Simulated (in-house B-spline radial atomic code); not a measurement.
# At⁷⁺: [Xe] 4f14 5d10

Method: Dirac-Kohn-Sham LDA exchange-only, spherical fractional occupations, Fermi nucleus of rms radius 5.53912 fm. Calculated with an all-electron radial atomic-structure program (B-spline basis).

Effective charges: Z_r = [3n² - l(l+1)]/(2<r>) from the radius, Z_e = n√(-2ε) from the energy, and Slater's rules. Values are occupation-weighted means over j. An effective charge above Z reflects the relativistic contraction of the inner shells.

```
shell  electrons   ε (eV)  <r> (bohr)    Z_r    Z_e  Slater
   1s          2   -95683      0.0153  98.03  83.86   84.70
   2s          2   -17402     0.06363  94.29  71.53   80.85
   2p          6   -15021     0.05817  85.95  66.45   80.85
   3s          2  -4308.8      0.1654  81.60  53.39   73.75
   3p          6  -3621.5      0.1673  74.73  48.94   73.75
   3d         10  -2863.3      0.1529  68.69  43.52   63.85
   4s          2  -1078.3      0.3634  66.04  35.61   57.25
   4p          6  -849.88      0.3868  59.46  31.61   57.25
   4d         10  -571.31      0.4067  51.63  25.92   45.85
   4f         14  -278.31       0.418  43.06  18.09   34.45
   5s          2  -269.38       0.787  47.65  22.25   27.35
   5p          6  -202.01       0.886  41.20  19.27   27.35
   5d         10  -121.38       1.087  31.75  14.93   13.85
```

The least bound orbital is 5d5/2 at -119.7 eV, and it is also the most diffuse (<r> = 1.099 bohr).

Spin-orbit splittings of the orbital energies (j = l + 1/2 above j = l - 1/2 when positive): 2p 2597 eV, 3p 585.3 eV, 3d 123.2 eV, 4p 146.5 eV, 4d 27.33 eV, 4f 6.507 eV, 5p 30.41 eV, 5d 4.191 eV.

For the 1s electron the small component carries 10.6 % of the norm, the zero-frequency Breit interaction raises the level by 387.9 eV, self-energy by 255.6 eV, and vacuum polarisation lowers it by 57.11 eV.

The density falls to 0.001 bohr⁻³ at 2.587 bohr; Σ<r²> = 26.808 bohr² gives, by the non-relativistic formula and without the paramagnetism of open shells, a Langevin diamagnetic susceptibility of -21.23×10⁻⁶ cm³/mol.

The calculation behind this took 3.2 s on one thread (processor not recorded).
